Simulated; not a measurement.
`[SiH3]CC[SiH3]` → `CC[SiH2][SiH3]`  (isomerisation)

Isolated molecules relaxed with PBE0-D4/def2-TZVP; ΔE leaves out vibrations. CCSD(T)/CBS adds triple-zeta CCSD(T) − MP2 to the extrapolated MP2 energy (def2 sets, frozen cores). Functionals use def2-TZVPP. B3LYP here is the variant with VWN-RPA as its local correlation; programs differ in this. One conformer a species, not always the lowest.

(1) Is it downhill or uphill in electronic energy at CCSD(T)/CBS, and by how much? (An estimate is asked.)

(2) What do these levels give: B3LYP-D4, ωB97M-V, HF/def2-TZVPP, CCSD(T)/def2-TZVPP, SCS-MP2/def2-QZVPP, HF/CBS(def2)? (Estimate.)

Largest T1 diagnostic among the species: 0.011.

Results:

(1) The program gave: Downhill: ΔE = -9.6 kJ/mol.

(2) The program gave: B3LYP-D4 -12.0, ωB97M-V -5.8, HF/def2-TZVPP -3.6, CCSD(T)/def2-TZVPP -9.5, SCS-MP2/def2-QZVPP -2.8, HF/CBS(def2) -2.8 kJ/mol.

Wall times of runs on species here (14 atoms): PBE0-D4/def2-TZVPP single point (2 runs), 2.9 to 3.5 s each; PBE0-D4/def2-TZVP vibrational analysis, 3.1 min. They ran on 4 threads of AMD EPYC 7B13 or Arm Neoverse V1. The hosts were shared, and the program was a development build.
